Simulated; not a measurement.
```yaml
crystal:
  periodic: [false, false, false]
  atoms:
    - {symbol: C, position_ang: [2.133135, -0.012165, -0.873762]}
    - {symbol: C, position_ang: [-1.117906, 1.957249, -0.594432]}
    - {symbol: C, position_ang: [-1.024816, -1.717004, -0.424533]}
    - {symbol: In, position_ang: [0.007953, -0.134676, -0.577563]}
    - {symbol: N, position_ang: [0.152210, 0.115578, 1.949318]}
    - {symbol: H, position_ang: [-0.725360, 0.154856, 2.307855]}
    - {symbol: H, position_ang: [0.830456, 0.860006, 2.171146]}
    - {symbol: H, position_ang: [0.678545, -0.804494, 2.070711]}
    - {symbol: H, position_ang: [2.320002, -0.112594, -2.038288]}
    - {symbol: H, position_ang: [2.506792, -0.887124, -0.453646]}
    - {symbol: H, position_ang: [2.638685, 0.906044, -0.577386]}
    - {symbol: H, position_ang: [-1.300921, 2.014680, -1.733855]}
    - {symbol: H, position_ang: [-0.574376, 2.734353, -0.404355]}
    - {symbol: H, position_ang: [-2.182137, 1.808981, 0.033829]}
    - {symbol: H, position_ang: [-2.071496, -1.822875, 0.160665]}
    - {symbol: H, position_ang: [-0.639992, -2.756015, 0.017193]}
    - {symbol: H, position_ang: [-1.454153, -2.141627, -1.483591]}
basis:
  gaussian: {orbitals: def2-SVP}
hamiltonian: {xc: {name: PBEsol}, dispersion: d3bj}
scf: {omitted_lower_state_checks: [starts]}
```

```sh
$ dft run in.yaml --threads 4 --pin off --events-out ev --progress --plain --max-ram 4787MiB
```

Output, abridged:

```
Functional definition: PBEsol
1658 factors; their error is unknown
mean field evaluation 1: about -9903.1514 eV, gradient 1.1e2 eV
mean field evaluation 2: about -9849.2828 eV, gradient 1.6e2 eV
mean field evaluation 4: about -9930.0754 eV, gradient 1.7e1 eV
mean field evaluation 8: about -9930.7601 eV, gradient 7.3e-2 eV
mean field evaluation 16: about -9930.7100 eV, gradient 1.4e-4 eV
mean field -9930.70996681 eV, -364.9468600033 hartree, gradient 3.5e-5 eV, S^2 0.000000; 0 other end points of the search recorded, 0 dependent functions left out
reference -9930.71001591 eV, -364.9468618078 hartree; 29, 29 occupied and 113, 113 virtual orbitals, 1658 factors
Total energy: -9930.86141320 eV, -364.9524255554 hartree
Checks for a lower state left out: starts
```

Hardware: 4 threads of Arm Neoverse V2 on a shared host. Wall time 1.4 s.

In the def2 sets In takes a core potential; there is no spin–orbit coupling.
